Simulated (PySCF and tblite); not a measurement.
The numbers below are computed, except where a source is named.
Barrier and rate of a rearrangement

System: C6H6F (charge +1), numbered as in [F:1][C+:2]1[CH:3]=[CH:4][CH2:5][CH:6]=[CH:7]1.

Motion: shift of H on C5 from C5 to C4. Geometries: B3LYP-D3(BJ)/def2-SVP; energies: PBE0/pcSseg-1 + D3(BJ), IEF-PCM dimethylsulfoxide; zero-point and thermal terms from GFN2-xTB harmonic modes (soft modes blended into free rotors). Rates follow Eyring's equation with the number of equivalent paths and no tunnelling. Run with tblite and PySCF.

| point | symmetry | E(GFN2) kcal/mol | E(DFT) kcal/mol | ZPE change kcal/mol | lowest mode cm⁻¹ |
| --- | --- | --- | --- | --- | --- |
| start | C2v | 0.0 | 0.0 | 0.00 | 158 |
| saddle | C1 | 15.2 | 14.3 | -1.80 | 731i |
| end | Cs | 5.1 | 7.4 | -0.49 | 194 |

```
Electronic barrier                                      : 14.3 kcal/mol
Barrier with zero-point energy                          : 12.5 kcal/mol
ΔH‡ (298 K)                                             : 12.2 kcal/mol
ΔS‡ (298 K, symmetry apart)                             : -1.6 cal/(mol K)
Paths                                                   : 4 equivalent paths
End point                                               : a different minimum
Mean lifetime of the start against this motion at 298 K : 79 µs
Cost                                                    : 2.5 min on 1 thread of Arm Neoverse V1, shared host (rough), peak memory 0.86 GiB, launched as `OMP_NUM_THREADS=1 python ens_run.py task.json out`
```

```
T/K  ΔG‡ kcal/mol    k s⁻¹  ΔG kcal/mol  k back s⁻¹
200          12.6     0.32          7.0     6.5×10⁶
250          12.6      196          7.0     1.2×10⁸
298          12.7  1.3×10⁴          7.0     7.9×10⁸
350          12.8  3.1×10⁵          7.0     3.4×10⁹
400          12.8  3.2×10⁶          6.9     9.8×10⁹
```

ΔG and ΔG‡ leave out symmetry numbers and mirror images; rates count paths: 4 out, 2 back.

Tunnelling of the moving H, left out here, will speed the real process. The ion is treated without a counter-ion.
